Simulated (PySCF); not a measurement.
An unknown is described by computed data only.

Formula: C5H10Ge.

* Rotational structure: rotational constants A, B, C: 2.904, 1.808, 1.807 GHz [PBE0-D3(BJ)/def2-SVP]
* Valence photoelectron: vertical ionisation energy: 9.62 eV [ΔSCF PBE0/def2-SVPD]
* Couplings: largest of the computed one-bond spin–spin couplings (means over like bonds): 13C–1H +238.0, 13C–13C +142.9, 13C–1H +124.0 (×9) Hz [PBE/pcJ-1 (pcSseg-1 on Ge), spin–dipole term left out]
* UV, first state: lowest singlet excitation: 6.21 eV (200 nm, f = 0.000) [TDDFT PBE0/def2-SVPD]
* 1H NMR: chemical shifts (computed TMS as zero) by class: 1.95 (1 H), 0.32 (9 H) ppm [GIAO B3LYP/pcSseg-1 (pcSseg-2 on Ge)]
* UV, strongest line: among the 15 lowest singlet transitions: S6 at 7.89 eV (157 nm, f = 0.386) [TDDFT PBE0/def2-SVPD]
* NMR, other nuclei: isotropic shieldings of nuclei other than C and H, by class: 1334 (1 Ge) ppm [GIAO B3LYP/pcSseg-1 (pcSseg-2 on Ge)]
* Polarisability: 89.1 au [PBE0/def2-SVPD]
* Dipole: 0.72 D [PBE0/def2-SVPD]
* 13C NMR: chemical shifts (computed TMS as zero) by class: 97.5 (1 C), 92.7 (1 C), 0.6 (3 C) ppm [GIAO B3LYP/pcSseg-1 (pcSseg-2 on Ge)]

Gas-phase values; electronic properties from PySCF, density fitting. Levels stand in brackets. Isolated species at its PBE0-D3(BJ)/def2-SVP geometry, gas phase. Relativistic effects, spin–orbit coupling among them, are left out although an element past zinc is present. Each NMR value is the plain mean over a class of atoms that symmetry, rotation or inversion makes alike.

Q: Give a SMILES that accounts for the data.

A: 5 carbons fall into 3 classes; from least to most shielded: carbon bonded to C and H (97.5 ppm), carbon bonded to C and Ge (92.7 ppm), carbon bonded to Ge and 3 H (0.6 ppm, 3 C). Hydrogen classes from least to most shielded: 1 H on a carbon bonded to C and H (1.95 ppm), 9 H on 3 like atoms (carbon bonded to Ge and 3 H) (0.32 ppm). The other shieldings belong to: 1334 ppm, germanium bonded to 4 C. The couplings run between: +238.0 Hz, carbon bonded to C and H and its hydrogen; +142.9 Hz, carbon bonded to C and Ge and carbon bonded to C and H; +124.0 Hz, carbon bonded to Ge and 3 H and its hydrogen (with 8 like pairs). By its constants the optimised geometry is a nearly prolate symmetric top. Structure: Ge(CCH)Me3, `C#[C][Ge]([CH3])([CH3])[CH3]`. Computed isomers that give other values at the same levels: `C=[CH][GeH]1[CH2]C[CH2]1` (rotational constant A: 6.705 GHz; this holds for the one conformer computed); `[CH3][GeH]1[CH2]C=C[CH2]1` (lowest singlet excitation: 6.51 eV (190 nm, f = 0.002)). The assignments are read from this structure; whether some other isomer fits the data as well wasn't checked. NMR values of atoms bound to Ge lack the spin–orbit term that these neighbours bring.

Wall time of the runs with 16 atoms in the input: B3LYP/pcSseg-1 Ge:pcSseg-2 NMR shielding, 27 s; PBE/pcJ-1 Ge:pcSseg-1 indirect spin-spin coupling, 45 s; PBE0-D3(BJ)/def2-SVP geometry optimisation (2 runs), 61 s to 1.7 min each; TDDFT PBE0/def2-SVPD (2 runs), 94 s to 4 min each. They ran on one thread of Arm Neoverse V1 or Intel Xeon Platinum 8488C (where recorded). This isn't a like-for-like benchmark. Some hosts were shared with other jobs.
